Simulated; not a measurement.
Reactions of CH₄ClFOSeTi, SMILES `C[O][Ti]([F])([Cl])[SeH]`.

Isolated molecules relaxed with PBE0-D4/def2-TZVP; ΔE leaves out vibrations. CBS: MP2 limit from def2 TZ/QZ plus the TZ coupled-cluster correction, frozen cores. This one scheme is used for every species. Functionals use def2-TZVPP. Elements past krypton have def2 core potentials. For Hf, Se, Sn, Ti, Zr outer-core shells are correlated without core-valence functions, which leaves a few kJ/mol of doubt a bond. Scalar relativity is left out up to krypton. Each species was taken in one conformer, which may not be the lowest.

| reaction | CCSD(T)/CBS(def2) (eV) |
| --- | --- |
| `C[O][Ti]([F])([Cl])[SeH]` + `C[O][Zr]([OH])([NH]C(C)(C)C)[O]C` → `C[O][Ti]([F])([Cl])[NH]C(C)(C)C` + `C[O][Zr]([OH])([SeH])[O]C` | -0.41 |
| `C[O][Ti]([F])([Cl])[SeH]` + `[SH][SnH2][Cl]` → `[Cl][SnH2][SeH]` + `C[O][Ti]([F])([SH])[Cl]` | -0.09 |
| `C[O][Ti]([F])([Cl])[SeH]` + `N#[C][Sn]([F])([Cl])[Cl]` → `C[O][Ti]([F])([F])[SeH]` + `N#[C][Sn]([Cl])([Cl])[Cl]` | -0.46 |
| `C[O][Ti]([F])([Cl])[SeH]` + `C[N](C)[Hf]([Cl])([N](C)C)[N](C)C` → `C[N](C)[Ti]([F])([Cl])[SeH]` + `C[O][Hf]([Cl])([N](C)C)[N](C)C` | ? |
| `C[O][Ti]([F])([Cl])[SeH]` + `N[SiH]([SiH3])S` → `C[O][Ti]([F])([SH])[Cl]` + `N[SiH]([SiH3])[SeH]` | 0.06 |
| `C[O][Ti]([F])([Cl])[SeH]` + `C#C[SeH]` → `C#C[Se]C` + `[OH][Ti]([F])([Cl])[SeH]` | ? |
| `C[O][Ti]([F])([Cl])[SeH]` + `NB(F)F` → `[F][Ti]([F])([Cl])[SeH]` + `COB(N)F` | 0.17 |
| `C[O][Ti]([F])([Cl])[SeH]` + `C1=CN1` → `CN1C=C1` + `[OH][Ti]([F])([Cl])[SeH]` | -0.13 |

(1) Fill in the missing values. (Best estimate.)

Largest T1 diagnostic: 0.024, for `C[O][Ti]([F])([SH])[Cl]`.

Answers

(1) The calculation gave: `C[O][Ti]([F])([Cl])[SeH]` + `C[N](C)[Hf]([Cl])([N](C)C)[N](C)C` → `C[N](C)[Ti]([F])([Cl])[SeH]` + `C[O][Hf]([Cl])([N](C)C)[N](C)C`: -0.28 eV; `C[O][Ti]([F])([Cl])[SeH]` + `C#C[SeH]` → `C#C[Se]C` + `[OH][Ti]([F])([Cl])[SeH]`: -0.41 eV.

Wall times of runs on species here (5 to 29 atoms): PBE0-D4/def2-TZVPP single point (23 runs), 0.85 to 19 s each on 2 to 11 threads, plus one NVIDIA H100 GPU for 9 of the runs; PBE0-D4/def2-TZVP vibrational analysis (13 runs), 23 s to 4.3 min each on 2 to 4 threads, plus one NVIDIA H100 GPU for one of the runs. They ran on various AMD EPYC, Arm Neoverse and Intel Xeon processors (where recorded). Some hosts and some GPUs were shared with other jobs. The program was a development build.
